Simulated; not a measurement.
`CO[SiH2][GeH3]` + `[NH2][GeH3]` → `[GeH3][NH][GeH3]` + `CO[SiH3]` at 500 K and 1 bar (cleavage of the Ge–Si bond).

Isolated molecules relaxed with PBE0-D4/def2-TZVP; ΔE leaves out vibrations. CBS: MP2 limit from def2 TZ/QZ plus the TZ coupled-cluster correction, frozen cores. For Ge outer-core shells are correlated without core-valence functions, which leaves a few kJ/mol of doubt a bond. Scalar relativity is left out up to krypton. Each species was taken in one conformer, which may not be the lowest.

```tsv
species	CCSD(T)/CBS energy (Eh)	H − E (kJ/mol)	S (J/(mol·K))
`CO[SiH2][GeH3]`	-2483.24690	269.0	447.7
`[NH2][GeH3]`	-2133.81884	158.0	315.9
`[GeH3][NH][GeH3]`	-4211.13400	208.8	414.7
`CO[SiH3]`	-405.93001	211.0	345.4
```

H − E and S are ideal-gas, rigid-rotor, harmonic terms from PBE0-D4/def2-TZVP, for one conformer and one mirror image of each species. 1 Eh = 2625.50 kJ/mol, R = 8.31446 J/(mol·K).

Problem. By hand: ΔE, ΔH, ΔS and ΔG.

Solution. ΔE = (-4211.13400) + (-405.93001) − (-2483.24690) − (-2133.81884) = 0.00173 Eh = 4.5 kJ/mol. Δ(H − E) = 208.8 + 211.0 − 269.0 − 158.0 = -7.2, so ΔH = -2.7 kJ/mol. ΔS = 414.7 + 345.4 − 447.7 − 315.9 = -3.5 J/(mol·K). ΔG = -2.7 − 500 × (-3.5)/1000 = -1.0 kJ/mol.

Problem. By hand: the equilibrium constant, and the temperature at which ΔG would vanish if ΔH and ΔS stayed fixed.

Solution. log₁₀ K = −ΔG/(RT ln 10) = 0.1. ΔG = 0 at ΔH/ΔS = 771 K, though so small a ΔH makes that figure unsure.

TΔS isn't small against ΔH here. The sign of ΔG lies within the doubt. A doubt of 5 kJ/mol in ΔE shifts log₁₀ K by 0.5 here. Other conformers and mirror images would add mixing entropy, several J/(mol·K) or more a flexible species. Modes under 60 cm⁻¹, often nearly free rotors, make the harmonic entropy too high. These are equilibria of isolated gas molecules and say nothing of rates. Largest T1 diagnostic: 0.012 (customary marks: 0.02 for closed shells, 0.045 for open ones).

Wall-clock times of runs on species here (7 to 12 atoms): PBE0-D4/def2-TZVP relaxation (4 runs), 9 to 44 s each; PBE0-D4/def2-TZVP vibrational analysis (4 runs), 38 s to 2.8 min each. They ran on 2 to 4 threads of Arm Neoverse V1 (where recorded). Some hosts were shared, and the program was a development build.
